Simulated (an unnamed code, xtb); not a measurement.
Species: GaH (charge 0, triplet). SMILES: [GaH]

Atoms: Ga1, H2. Bonds: Ga1-H2.

Optimised bond lengths (Å) and angles (degrees) at several levels: GFN1-xTB with xtb; SVWN5/def2-TZVP with the unnamed code; PBE/def2-TZVP with the unnamed code; r2SCAN/def2-TZVP with the unnamed code; MP2/def2-TZVP with the unnamed code.

```
coordinate  GFN1-xTB  SVWN5/def2-TZVP  PBE/def2-TZVP  r2SCAN/def2-TZVP  MP2/def2-TZVP
----------  --------  ---------------  -------------  ----------------  -------------
Ga1-H2           [?]            1.614          1.627             1.598          1.596
```

### Question
What belongs in the gaps?

### Answer

- Ga1-H2, GFN1-xTB: 1.647
